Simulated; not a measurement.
Reactions of CH8BFSi2 (`BC(F)[SiH2][SiH3]`).

Computed with an electronic-structure code on PBE0-D4/def2-TZVP structures; ΔE is electronic, products minus reactants. CBS: MP2 limit from def2 TZ/QZ plus the TZ coupled-cluster correction, frozen cores. This one scheme is used for every species, atoms too. No spin–orbit coupling; open shells (•) take unrestricted orbitals. Spin–orbit coupling would lower the free atoms: a little for B, C, F, Si. For Ga outer-core shells are correlated without core-valence functions, so the limit isn't a true one: a few kJ/mol of doubt a bond, and 10 to 20 or more in all where bonds break to atoms. Scalar relativity is left out up to krypton. Each species was taken in one conformer, which may not be the lowest.

**Question.** Order these by ΔE at CCSD(T)/CBS, lowest first. (Best estimate.)
A. `BC(F)[SiH2][SiH3]` + H–F → `BC(F)[SiH2]F` + SiH₄
B. `BC(F)[SiH2][SiH3]` + `CC(C)(C)C` → `BC(C)(C)C` + `CC(F)[SiH2][SiH3]`
C. `BC(F)[SiH2][SiH3]` + `C[Si](O)(F)F` → `B[Si](O)(F)F` + `CC(F)[SiH2][SiH3]`
D. `BC(F)[SiH2][SiH3]` + `OB(F)F` → `OB(F)[SiH2][SiH3]` + `BC(F)F`
E. `BC(F)[SiH2][SiH3]` → B• + C• + F• + 8 H• + 2 Si•
F. `BC(F)[SiH2][SiH3]` → `FB([SiH3])C[SiH3]`
G. `BC(F)[SiH2][SiH3]` + `[OH][Ga]([Cl])[O][SiH3]` → `B[O][Ga]([Cl])[O][SiH3]` + `FC[SiH2][SiH3]`
H. `BC(F)[SiH2][SiH3]` + H₂ → `FC[SiH2][SiH3]` + BH₃

**Answer.** F (-57.8 kcal/mol), A (-30.8 kcal/mol), G (-27.5 kcal/mol), H (+0.9 kcal/mol), B (+5.2 kcal/mol), C (+21.1 kcal/mol), D (+53.4 kcal/mol), E (+1011.1 kcal/mol).

Largest T1 diagnostic: 0.014, for `OB(F)[SiH2][SiH3]`.

Wall-clock times of runs on species here (2 to 17 atoms): PBE0-D4/def2-TZVP relaxation (18 runs), 0.15 s to 1.9 min each on 2 to 4 threads, plus one NVIDIA H100 GPU for 3 of the runs; PBE0-D4/def2-TZVP vibrational analysis (12 runs), 0.15 s to 4.4 min each on 2 to 4 threads, plus one NVIDIA H100 GPU for one of the runs. They ran on various AMD EPYC, Arm Neoverse and Intel Xeon processors (where recorded). Some hosts and some GPUs were shared, and the program was a development build.
